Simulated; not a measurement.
Reactions of `C[SiH](O)[SiH](O)Cl`.

Program: an electronic-structure code. Geometries: PBE0-D4/def2-TZVP. ΔE: electronic, gas phase. CCSD(T)/CBS is the MP2 limit (def2-TZVPP, def2-QZVPP) plus CCSD(T) − MP2 in def2-TZVPP, frozen cores. This one scheme is used for every species. def2 core potentials past Kr. For Br, In, Sn, Y outer-core shells are correlated without core-valence functions, which leaves a few kJ/mol of doubt a bond. Scalar relativity is left out up to krypton. One conformer a species, not always the lowest. Close contacts that the SMILES don't draw, and that count in the energies: Cl···B 2.10 Å in `[BH2][SnH2][CH2]Cl`; O···B 1.68 Å in `BCO`; O···B 1.66 Å in `BC(O)O`.

Order these by ΔE at CCSD(T)/CBS, lowest first. (An estimate is asked.)
A. `C[Si@@H](O)[Si@H](O)Cl` + `F[Si](F)(Cl)O[SiH3]` → `O[SiH](Cl)O[Si](F)(F)Cl` + `C[SiH](O)[SiH3]`
B. `C[Si@@H](O)[Si@H](O)Cl` + `[SiH3]Br` → `O[SiH](Cl)Br` + `C[SiH](O)[SiH3]`
C. `C[Si@@H](O)[Si@H](O)Cl` + `O[SiH](O)S` → `O[SiH](O)S[SiH](O)Cl` + `C[SiH2]O`
D. `C[Si@@H](O)[Si@H](O)Cl` + `[CH3][In]([F])[Cl]` → `O[Si@@H](Cl)[Si@@H](O)Cl` + `[CH3][In]([CH3])[F]`
E. `C[Si@@H](O)[Si@H](O)Cl` + `[BH2][SnH2][CH3]` → `C[SiH](O)[SiH2]O` + `[BH2][SnH2][CH2]Cl`
F. `C[Si@@H](O)[Si@H](O)Cl` + `F[SiH2]Cl` → `O[Si@H](Cl)[Si@H](F)Cl` + `C[SiH2]O`
G. `C[Si@@H](O)[Si@H](O)Cl` + `[OH][Y]([OH])[OH]` → `C[O][Y]([OH])[OH]` + `O[SiH2][SiH](O)Cl`
H. `C[Si@@H](O)[Si@H](O)Cl` + `BCO` → `C[SiH2][SiH](O)Cl` + `BC(O)O`

C (-0.94 eV), A (-0.32 eV), B (-0.16 eV), F (+0.04 eV), D (+0.24 eV), G (+1.07 eV), H (+1.44 eV), E (+1.78 eV).

Largest T1 diagnostic: 0.014, for `[OH][Y]([OH])[OH]`.

Wall times of runs on species here (5 to 13 atoms): PBE0-D4/def2-TZVPP single point (23 runs), 0.9 to 13 s each on 2 to 4 threads, plus one NVIDIA H100 GPU for 4 of the runs; PBE0-D4/def2-TZVP vibrational analysis (16 runs), 20 s to 3.2 min each on 2 to 4 threads. They ran on various AMD EPYC, Arm Neoverse and Intel Xeon processors (where recorded). Some hosts and some GPUs were shared, and the program was a development build.
